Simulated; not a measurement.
Isolated molecules relaxed with PBE0-D4/def2-TZVP; ΔE leaves out vibrations. CCSD(T)/CBS is the MP2 limit (def2-TZVPP, def2-QZVPP) plus CCSD(T) − MP2 in def2-TZVPP, frozen cores. DFT in def2-TZVPP. B3LYP here is the variant with VWN-RPA as its local correlation; programs differ in this. def2 core potentials past Kr. For Sn outer-core shells are correlated without core-valence functions, which leaves a few kJ/mol of doubt a bond. Each species was taken in one conformer, which may not be the lowest.

`COC(C)C` + `C[O][SnH]([SH])[Cl]` → `C[O][SnH]([Cl])[S]C` + `CCOC`  (substitution at a C–C bond)

`COC(C)C`:

Cartesian coordinates in Å:
```
C -1.448 1.410 -0.232
O -0.764 0.550 0.634
C 0.017 -0.436 -0.015
C 1.254 0.155 -0.670
C 0.373 -1.463 1.036
H -0.774 2.075 -0.788
H -2.055 0.850 -0.958
H -2.110 2.026 0.377
H -0.603 -0.914 -0.791
H 1.846 -0.633 -1.140
H 1.873 0.653 0.080
H 0.999 0.881 -1.445
H 0.949 -2.280 0.598
H 0.973 -1.001 1.824
H -0.530 -1.874 1.490
```

`C[O][SnH]([SH])[Cl]`:

```xyz
10

C     0.101    0.006    1.676
O    -0.699   -0.747    0.792
Sn   -0.489   -0.567   -1.133
S    -0.616    1.728   -1.772
Cl    1.685   -1.231   -1.631
H     1.155   -0.296    1.629
H     0.038    1.083    1.478
H    -0.262   -0.175    2.690
H    -1.634   -1.599   -1.831
H     0.721    1.799   -1.898
```

`C[O][SnH]([Cl])[S]C`:

Z-matrix (Å, degrees):
```
C
O 1 1.411
H 1 1.096 2 111.8
H 1 1.097 2 112.4 3 122.1
H 1 1.093 2 107.7 3 -118.8
Sn 2 1.945 1 120.6 3 -67.6
S 6 2.380 2 107.6 1 -56.7
Cl 6 2.337 2 108.1 1 58.0
H 6 1.697 2 106.3 1 174.2
C 7 1.819 6 101.1 2 150.1
H 10 1.088 7 111.2 6 -52.5
H 10 1.089 7 111.5 6 71.0
H 10 1.090 7 105.7 6 -170.8
```

`CCOC`:

Z-matrix (Å, degrees):
```
C
C 1 1.507
H 1 1.092 2 110.6
H 1 1.092 2 110.6 3 -119.9
H 1 1.092 2 110.4 3 120.0
O 2 1.405 1 108.9 3 59.9
H 2 1.102 1 110.6 3 -60.9
H 2 1.102 1 110.6 3 -179.2
C 6 1.399 2 112.4 1 180.0
H 9 1.090 6 107.7 2 -180.0
H 9 1.100 6 111.6 2 60.6
H 9 1.100 6 111.6 2 -60.6
```

```tsv
level	ΔE (kJ/mol)	difference from CCSD(T)/CBS
r2SCAN-D4	24.6	-0.7
PBE0-D4	22.6	-2.7
B3LYP-D4	20.4	-4.9
ωB97X-V	25.7	0.4
ωB97M-V	26.6	1.3
PBE	19.7	-5.6
r2SCAN	24.5	-0.8
PBE0	22.5	-2.8
HF/def2-TZVPP	23.8	-1.5
SCS-MP2/def2-TZVPP	25.4	0.1
CCSD/def2-TZVPP	28.7	3.4
CCSD(T)/def2-TZVPP	28.3	3.0
HF/def2-QZVPP	23.5	-1.8
MP2/def2-QZVPP	25.0	-0.3
HF/CBS(def2)	23.5	-1.8
CCSD/CBS(def2)	25.7	0.4
CCSD(T)/CBS	25.3	0
```

Largest T1 diagnostic among the species: 0.013.

In def2-TZVPP, CCSD(T) changes the Hartree–Fock value by +4.5 kJ/mol (the triples alone add −0.4 kJ/mol) and MP2 changes it by +3.1 kJ/mol.

CCSD(T)/CBS has its own doubt, a few kJ/mol and more with outer-core shells, so smaller differences from it don't rank the levels.

Wall-clock times of runs on species here (10 to 15 atoms): PBE0-D4/def2-TZVPP single point (4 runs), 2.8 to 4.3 s each on 2 to 4 threads, plus one NVIDIA H100 GPU for one of the runs; B3LYP-D4/def2-TZVPP single point (4 runs), 3.3 to 8 s each on 2 to 4 threads, plus one NVIDIA H100 GPU for one of the runs; B97M-V/def2-TZVPP single point (3 runs), 5.5 to 16 s each on 2 to 4 threads; wB97M-V/def2-TZVPP single point (4 runs), 6 to 17 s each on 2 to 4 threads, plus one NVIDIA H100 GPU for one of the runs; PBE0-D4/def2-TZVP relaxation (4 runs), 27 to 43 s each on 2 to 4 threads, plus one NVIDIA H100 GPU for one of the runs; PBE0-D4/def2-TZVP vibrational analysis (3 runs), 2.4 to 5.2 min each on 2 to 4 threads. They ran on AMD EPYC 7R13 or Arm Neoverse V2 (where recorded). Some hosts and some GPUs were shared with other jobs. The program was a development build.
